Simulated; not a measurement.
Calculated with an electronic-structure code (gas phase, PBE0-D4/def2-TZVP geometries, no zero-point term in ΔE). CCSD(T)/CBS adds triple-zeta CCSD(T) − MP2 to the extrapolated MP2 energy (def2 sets, frozen cores). One conformer a species, not always the lowest. Close contacts that the SMILES don't draw, and that count in the energies: S···Al 2.52 Å in `[CH3][Al]([CH3])[CH2]S`.

Consider the formal exchange of groups at the Al–N bond: `B[NH][Al]([CH3])[CH3]` + `C=C(C)CS` → `[CH3][Al]([CH3])[CH2]S` + `BNC(=C)C`.

| species | MP2/CBS(def2) energy (Eh) |
| --- | --- |
| `B[NH][Al]([CH3])[CH3]` | -403.03829 |
| `C=C(C)CS` | -554.68875 |
| `[CH3][Al]([CH3])[CH2]S` | -759.29139 |
| `BNC(=C)C` | -198.40353 |

Question: Work out ΔE.

Answer: ΔE = (-759.29139) + (-198.40353) − (-403.03829) − (-554.68875) = 0.03212 Eh = +20.2 kcal/mol. CCSD(T)/CBS gives +19.5 kcal/mol.

Largest T1 diagnostic among the species: 0.013.

From PBE to PBE0 (25 % exact exchange), in def2-TZVPP and without D4, ΔE moves by +1.5 kcal/mol. In def2-TZVPP, CCSD(T) changes the Hartree–Fock value by −4.3 kcal/mol (the triples alone add −1.0 kcal/mol) and MP2 changes it by −3.6 kcal/mol.

Wall times of runs on species here (13 to 14 atoms): PBE0-D4/def2-TZVPP single point (4 runs), 2.2 to 4.2 s each; PBE0-D4/def2-TZVP vibrational analysis, 3.8 min. They ran on 4 threads of Arm Neoverse V2. The hosts were shared with other jobs. The program was a development build.
